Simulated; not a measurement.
All-electron atom: Sm2+ in [Kr] 4d10 4f6 5s2 5p5.5 6p0.5 (fractional occupations, a model configuration).

All-electron calculation, scalar-relativistic Kohn-Sham, SOGGA, spin-unpolarised, spherical densities, finite nucleus; Fermi nuclear charge, rms radius 5.0819 fm. Program: a radial shooting solver on a logarithmic mesh with Libxc functionals.

Energy parts (Ry):
| part | energy |
|---|---|
| total | -20842.5254 |
| kinetic | 22275.5826 |
| electron-nucleus | -50675.0919 |
| Hartree | 8018.2719 |
| exchange-correlation | -461.2879 |

Orbitals (lengths in bohr, moments of r in powers of bohr):
orbital,occ.,eigenvalue (Ry),<r^4>,<1/r>,<r>
1s,2,-3430.096,1.319e-06,68.78,0.02275
2s,2,-561.5512,0.0002123,15.92,0.09704
2p,6,-501.1737,0.0001573,14.95,0.08549
3s,2,-123.9400,0.008340,5.826,0.2551
3p,6,-105.0599,0.008720,5.493,0.2534
3d,10,-79.46978,0.007034,5.214,0.2310
4s,2,-25.56816,0.2090,2.446,0.5795
4p,6,-19.36381,0.2747,2.251,0.6136
4d,10,-10.65599,0.4472,1.974,0.6712
5s,2,-4.37663,7.149,0.9444,1.400
5p,5.5,-2.88066,13.72,0.8007,1.627
4f,6,-1.37396,4.640,1.377,0.9736
6p,0.5,-0.79964,610.7,0.2932,4.299

The highest occupied level is 6p at -10.880 eV. The density falls to 0.001 e/bohr^3 at r = 3.98 bohr. Summed over all electrons, <r^2> = 48.63 bohr^2, which gives a Langevin (diamagnetic) susceptibility term of -38.5 x 10^-6 cm^3/mol. The electron density at the nucleus is 5.559e+05 e/bohr^3 (large components only).

The calculation behind this took 0.15 s of wall time on one thread (processor not recorded).
